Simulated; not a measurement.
Harmonic frequencies (cm⁻¹) at PBE0-D4/def2-TZVP from the program: 67, 114, 133, 150, 173, 191, 252, 340, 429, 465, 508, 596, 683, 710, 734, 814, 874, 1088, 1102, 1144, 1154, 1408, 1459, 1488, 1515, 2232, 2412, 2431, 2704, 3014, 3080, 3113, 3610.

Each molecule was computed in one conformer, which needn't be the lowest.

Problem. Which molecule is it?
A. `N[SiH2]C[SiH3]`
B. `[CH3][AlH][SiH2]C`
C. `CN[SiH](P)S`
D. `C[SiH2]NPS`

Solution. C.

Wall times of runs on species here: PBE0-D4/def2-TZVP vibrational analysis (4 runs), 2.6 to 4 min each. They ran on 4 threads of AMD EPYC 7B13 or Arm Neoverse V2 (where recorded). Some shared hosts; development build.
